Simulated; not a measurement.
Sc9+, 12 electrons, occupied as [Ne] 3s2.

Calculated with a radial shooting solver on a logarithmic mesh with Libxc functionals: Dirac Kohn-Sham, PBE, spin-unpolarised, spherical densities, finite nucleus; Fermi nuclear charge, rms radius 3.5459 fm.

Energy parts (hartree):
part                       energy
total                  -734.79977
kinetic                 741.74653
electron-nucleus      -1654.89428
Hartree                 211.71166
exchange-correlation    -33.36368

Orbitals (lengths in bohr, moments of r in powers of bohr; <r^-3> diverges for s and p1/2; r(90%) holds 90 % of the orbital's charge):
| orbital | occ. | eigenvalue (hartree) | <r^2> | r(90%) | <r^-3> | <r> |
|---|---|---|---|---|---|---|
| 1s1/2 | 2 | -169.2591 | 0.007168 | 0.130 | - | 0.07301 |
| 2s1/2 | 2 | -24.64209 | 0.1367 | 0.528 | - | 0.3401 |
| 2p1/2 | 2 | -21.65748 | 0.1123 | 0.496 | - | 0.3018 |
| 2p3/2 | 4 | -21.48254 | 0.1140 | 0.500 | 225.1 | 0.3044 |
| 3s1/2 | 2 | -7.89034 | 0.9757 | 1.35 | - | 0.9266 |

The highest occupied level is 3s1/2 at -214.71 eV. The density falls to 0.001 e/bohr^3 at r = 1.97 bohr. The electron density at the nucleus is 7303 e/bohr^3. Summed over all electrons, <r^2> = 2.920 bohr^2, which gives a Langevin (diamagnetic) susceptibility term of -2.31 x 10^-6 cm^3/mol. For comparison, the ionisation energy in NIST's Atomic Spectra Database is 225.18 eV (semi-empirical). In exact Kohn-Sham theory the highest level is minus the ionisation energy, but local and semilocal functionals leave it too shallow, through self-interaction and a potential that decays too fast; potentials with the right tail come closer.

The calculation behind this needed 0.04 s (wall time) on one thread of Arm Neoverse V2. The host was shared, so the time is rough.
